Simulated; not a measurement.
Born–Oppenheimer molecular dynamics of BClFH₂N (6 atoms, charge 0, multiplicity 1). It starts from a relaxed structure.

The calculation used RKS PBE0/def2-SVP.

* ensemble: NVT, Nosé–Hoover chain
* time step: 1 fs
* steps asked: 250
* set temperature: 700 K
* thermostat: time constant 300 fs, chain length 5
* seed: 336812

Frames 10 fs apart, positions in Å, forces in eV/Å.

Velocities at 0 fs (Å/ps):

```
B -6.15 14.91 1.14
N -1.59 -5.43 -0.70
H 16.46 27.42 30.62
H -28.05 -15.89 0.87
Cl 0.68 -0.88 -1.50
F 4.02 -3.46 1.00
```

```xyz
6
Properties=species:S:1:pos:R:3:forces:R:3 time_fs=0 energy_less_start_eV=0.000 T=700
B 0.021 -0.011 0.077 -0.01 0.00 0.00
N 0.015 0.001 1.467 0.01 0.00 -0.02
H -0.843 -0.072 1.997 0.00 0.00 0.01
H 0.858 0.083 2.018 0.00 0.00 0.00
Cl 1.532 0.119 -0.835 0.00 0.00 0.00
F -1.115 -0.120 -0.604 0.01 0.00 0.00
6
Properties=species:S:1:pos:R:3:forces:R:3 time_fs=10 energy_less_start_eV=0.226 T=268
B -0.006 0.113 0.089 0.88 -1.68 0.21
N -0.008 -0.044 1.485 -0.44 0.74 -0.79
H -0.800 0.147 2.080 -0.26 -0.20 -0.10
H 0.853 -0.034 1.970 1.01 0.15 0.60
Cl 1.536 0.112 -0.847 -0.47 0.34 0.45
F -1.091 -0.150 -0.603 -0.71 0.66 -0.37
6
Properties=species:S:1:pos:R:3:forces:R:3 time_fs=20 energy_less_start_eV=0.200 T=321
B 0.023 0.098 0.105 -0.58 -1.71 -0.73
N -0.005 -0.042 1.496 -0.86 0.65 -1.29
H -0.845 0.161 2.019 -0.02 -0.23 0.14
H 0.848 -0.013 1.983 1.15 0.19 1.01
Cl 1.529 0.113 -0.848 -0.13 0.30 0.36
F -1.094 -0.147 -0.615 0.45 0.81 0.50
6
Properties=species:S:1:pos:R:3:forces:R:3 time_fs=30 energy_less_start_eV=0.062 T=585
B 0.028 -0.050 0.079 0.67 0.60 0.95
N 0.017 0.005 1.484 -1.20 -0.27 -0.73
H -0.872 -0.045 1.972 -0.01 -0.02 -0.13
H 0.768 0.134 2.121 0.91 0.06 0.14
Cl 1.518 0.121 -0.841 0.33 -0.10 -0.07
F -1.087 -0.110 -0.611 -0.69 -0.26 -0.16
6
Properties=species:S:1:pos:R:3:forces:R:3 time_fs=40 energy_less_start_eV=0.264 T=196
B 0.059 -0.151 0.094 -1.05 1.97 -0.99
N 0.007 0.041 1.461 0.53 -0.64 0.26
H -0.853 -0.242 1.904 -0.03 0.26 0.58
H 0.843 0.214 2.021 -0.56 -0.31 -0.05
Cl 1.516 0.127 -0.834 0.56 -0.36 -0.19
F -1.100 -0.083 -0.605 0.55 -0.92 0.39
6
Properties=species:S:1:pos:R:3:forces:R:3 time_fs=50 energy_less_start_eV=0.167 T=388
B 0.026 -0.096 0.060 0.33 1.12 1.08
N -0.007 0.028 1.452 1.99 -0.26 1.30
H -0.757 -0.189 2.093 -0.45 0.05 -0.41
H 0.878 0.128 1.998 -1.01 -0.16 -0.91
Cl 1.528 0.124 -0.833 0.23 -0.22 -0.11
F -1.100 -0.098 -0.591 -1.08 -0.54 -0.95
6
Properties=species:S:1:pos:R:3:forces:R:3 time_fs=60 energy_less_start_eV=0.111 T=499
B 0.001 0.052 0.083 -0.04 -0.93 -0.59
N 0.020 -0.011 1.472 0.95 0.31 0.02
H -0.854 -0.044 1.997 0.58 -0.05 0.15
H 0.952 0.006 1.938 -1.51 0.04 -0.15
Cl 1.545 0.116 -0.834 -0.51 0.16 0.24
F -1.136 -0.139 -0.609 0.54 0.46 0.33
6
Properties=species:S:1:pos:R:3:forces:R:3 time_fs=70 energy_less_start_eV=0.299 T=138
B -0.012 0.126 0.074 0.27 -2.09 -0.50
N 0.050 -0.034 1.464 -1.10 0.70 1.12
H -0.813 0.040 2.028 0.45 -0.26 -0.64
H 0.846 -0.049 2.108 -0.07 0.20 -0.95
Cl 1.550 0.112 -0.829 -0.70 0.39 0.14
F -1.155 -0.158 -0.618 1.16 1.05 0.83
6
Properties=species:S:1:pos:R:3:forces:R:3 time_fs=80 energy_less_start_eV=0.084 T=553
B 0.004 0.036 0.041 0.43 -0.62 1.67
N 0.031 -0.015 1.455 -1.12 0.22 -1.04
H -0.846 -0.047 2.000 1.02 0.00 -0.29
H 0.917 0.057 1.915 0.15 0.06 0.60
Cl 1.538 0.117 -0.821 0.07 0.15 -0.32
F -1.130 -0.131 -0.594 -0.55 0.19 -0.61
6
Properties=species:S:1:pos:R:3:forces:R:3 time_fs=90 energy_less_start_eV=0.201 T=334
B 0.039 -0.112 0.075 -0.92 1.15 -1.69
N 0.013 0.024 1.417 -0.59 -0.51 2.12
H -0.762 -0.169 2.046 -0.07 0.15 -0.46
H 0.851 0.193 1.909 1.14 0.10 0.68
Cl 1.526 0.126 -0.821 0.43 -0.24 -0.32
F -1.116 -0.094 -0.590 0.01 -0.65 -0.33
6
Properties=species:S:1:pos:R:3:forces:R:3 time_fs=100 energy_less_start_eV=0.283 T=177
B 0.025 -0.158 0.048 0.58 2.21 2.27
N 0.026 0.039 1.481 -0.66 -1.00 -2.69
H -0.821 -0.184 1.963 -0.41 0.09 0.55
H 0.831 0.213 2.035 0.74 -0.06 0.43
Cl 1.525 0.130 -0.829 0.24 -0.42 -0.26
F -1.112 -0.086 -0.607 -0.48 -0.82 -0.30
6
Properties=species:S:1:pos:R:3:forces:R:3 time_fs=110 energy_less_start_eV=0.117 T=506
B 0.030 -0.034 0.126 -0.75 0.20 -2.99
N 0.019 0.001 1.482 0.83 -0.03 0.66
H -0.823 -0.029 1.990 -1.32 -0.09 0.72
H 0.835 0.059 2.067 0.27 0.04 -0.07
Cl 1.530 0.123 -0.843 -0.26 -0.13 0.41
F -1.118 -0.116 -0.630 1.24 0.01 1.27
```

Of the whole run (250 fs, mean temperature of the second half 388 K): The conserved energy stayed within 1 meV per atom of its start (net change 0.7 meV per atom), so the integration is sound. The mean temperature of the second half is 45 % below the set value. A run of 0.25 ps of so small a system gives no equilibrium averages.

Run time: 8.7 min on 1 thread of Arm Neoverse V1, with other jobs on the host, peak memory 0.12 GiB.
